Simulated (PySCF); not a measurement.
Computed vibrations of RaF2(NH3)

RaF2(NH3) (singlet). PySCF 2.14.0, RKS PBE, Ra CRENBL with ECP78, F def2-SVP, N def2-SVP, H def2-SVP; non-relativistic Hamiltonian with scalar-relativistic core potentials where named; density fitting; no spin-orbit coupling. Central differences of gradients.

```xyz
7

Ra    0.1224    0.2060    0.2385
F     1.4591   -1.1187   -1.1321
F    -1.7084    0.6014   -1.1897
N    -1.3272   -2.1350   -0.5155
H    -1.9398   -2.9478   -0.3864
H    -1.8394   -1.4193   -1.0697
H    -0.5300   -2.4270   -1.1045
```

Run from Python with OMP_NUM_THREADS=2. Where DIIS fails, smearing, a level shift and second-order steps follow.
It took 2.8 min on 2 threads of Arm Neoverse N1 (shared host).

(1) What are the harmonic wavenumbers and infrared intensities?

(2) Is this a minimum?

## Answers

(1) Negative numbers are unstable modes, those under 60 cm⁻¹ near the noise; a finer grid moves soft modes by up to 10 cm⁻¹.
```json
{"cm⁻¹": "13", "km/mol": "11.4", "symmetry": ""}
{"cm⁻¹": "110", "km/mol": "15.5", "symmetry": ""}
{"cm⁻¹": "146", "km/mol": "57.4", "symmetry": ""}
{"cm⁻¹": "230", "km/mol": "2.0", "symmetry": ""}
{"cm⁻¹": "288", "km/mol": "5.1", "symmetry": ""}
{"cm⁻¹": "401", "km/mol": "71.5", "symmetry": ""}
{"cm⁻¹": "419", "km/mol": "117.7", "symmetry": ""}
{"cm⁻¹": "426", "km/mol": "61.1", "symmetry": ""}
{"cm⁻¹": "540", "km/mol": "96.8", "symmetry": ""}
{"cm⁻¹": "1080", "km/mol": "158.3", "symmetry": ""}
{"cm⁻¹": "1546", "km/mol": "13.9", "symmetry": ""}
{"cm⁻¹": "1626", "km/mol": "24.5", "symmetry": ""}
{"cm⁻¹": "3267", "km/mol": "69.1", "symmetry": ""}
{"cm⁻¹": "3412", "km/mol": "34.0", "symmetry": ""}
{"cm⁻¹": "3521", "km/mol": "16.9", "symmetry": ""}
```

(2) Yes, within the noise of the softest modes. Ideal gas at 298.15 K and 1 bar: S = 378.8 J/(mol K), Cp = 96.9 J/(mol K), H − H(0 K) = 21.3 kJ/mol (rigid rotor, harmonic modes, spin degeneracy alone; the modes under 60 cm⁻¹ make these uncertain).
